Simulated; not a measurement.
The numbers below are computed, except where a source is named.
Pb45+, configuration [Kr] 4d1 (the NIST ground configuration).

Level of theory: Dirac Kohn-Sham, OLYP, spin-unpolarised, spherical densities, finite nucleus; open shells fill j = l - 1/2 first; Fermi nuclear charge, rms radius 5.5012 fm (a radial shooting solver on a logarithmic mesh with Libxc functionals).

Energy parts (hartree):
part                       energy
total                 -19558.4383
kinetic                22966.7112
electron-nucleus      -46288.5112
Hartree                 4069.4460
exchange-correlation    -306.0843

Orbitals (lengths in bohr, moments of r in powers of bohr; <r^-3> diverges for s and p1/2):
orbital	occ.	eigenvalue (hartree)	<r^-3>
1s1/2	2	-3312.084	-
2s1/2	2	-659.1245	-
2p1/2	2	-636.6022	-
2p3/2	4	-556.0935	23420
3s1/2	2	-217.3219	-
3p1/2	2	-207.3492	-
3p3/2	4	-188.8255	5725
3d3/2	4	-172.7434	1006
3d5/2	6	-168.7597	822.6
4s1/2	2	-100.5564	-
4p1/2	2	-96.18640	-
4p3/2	4	-90.21866	1900
4d3/2	1	-83.33631	328.7
4d5/2	0	-82.06308	266.2
4f5/2	0	-74.08413	70.71
4f7/2	0	-73.70299	67.66
5s1/2	0	-57.80682	-
5p1/2	0	-55.72141	-
5p3/2	0	-53.20753	808.7
5d3/2	0	-49.93128	142.1
5d5/2	0	-49.38415	114.6

The highest occupied level is 4d3/2 at -2267.7 eV. The density falls to 0.001 e/bohr^3 at r = 0.94 bohr. For comparison, the ionisation energy in NIST's Atomic Spectra Database is 2292 eV (theoretical). In exact Kohn-Sham theory the highest level is minus the ionisation energy, but local and semilocal functionals leave it too shallow, through self-interaction and a potential that decays too fast; potentials with the right tail come closer. Summed over all electrons, <r^2> = 1.888 bohr^2, which gives a Langevin (diamagnetic) susceptibility term of -1.5 x 10^-6 cm^3/mol.

Beside tabulated values, note that spin-unpolarised runs miss the spin-polarisation part of the exchange energy of open shells.

The run behind this took 0.15 s on one thread (processor not recorded).
